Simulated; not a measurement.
Species: Bh VIII. Configuration: [Rn] 5f14.

All-electron calculation, scalar-relativistic Kohn-Sham, PBE, spin-unpolarised, spherical densities, point nucleus. Program: a radial shooting solver on a logarithmic mesh with Libxc functionals.

Energy parts (hartree):
| part | energy |
|---|---|
| total | -41559.1071 |
| kinetic | 53645.7840 |
| electron-nucleus | -109259.6295 |
| Hartree | 14678.3087 |
| exchange-correlation | -623.5703 |

Orbitals (lengths in bohr, moments of r in powers of bohr; r(max) is where P^2 peaks; r(90%) holds 90 % of the orbital's charge):
orbital  occ.  eigenvalue (hartree)  <1/r>    r(max)  r(90%)
1s          2             -6279.844  169.8  0.005884  0.0201
2s          2             -1252.923  39.96   0.03729  0.0704
2p          6             -966.2870  29.46   0.03390  0.0725
3s          2             -333.4537  14.35    0.1073   0.171
3p          6             -256.5600  11.50    0.1147   0.187
3d         10             -206.3417  10.43   0.09468   0.177
4s          2             -94.85558  6.273    0.2379   0.355
4p          6             -69.98078  5.191    0.2632   0.397
4d         10             -50.84478  4.661    0.2657   0.419
4f         14             -32.39796  4.313    0.2251   0.415
5s          2             -25.68194  2.942    0.4776   0.696
5p          6             -17.54801  2.433    0.5430   0.807
5d         10             -10.75232  2.064    0.6001   0.937
5f         14              -4.50975  1.592    0.6848    1.25
6s          2              -6.77267  1.304    0.9690    1.46
6p          6              -4.67697  1.026     1.170    1.80

The highest occupied level is 5f at -122.72 eV. The density falls to 0.001 e/bohr^3 at r = 2.68 bohr.

Cost: the run behind this needed 0.22 s (wall time) on one thread (processor not recorded).
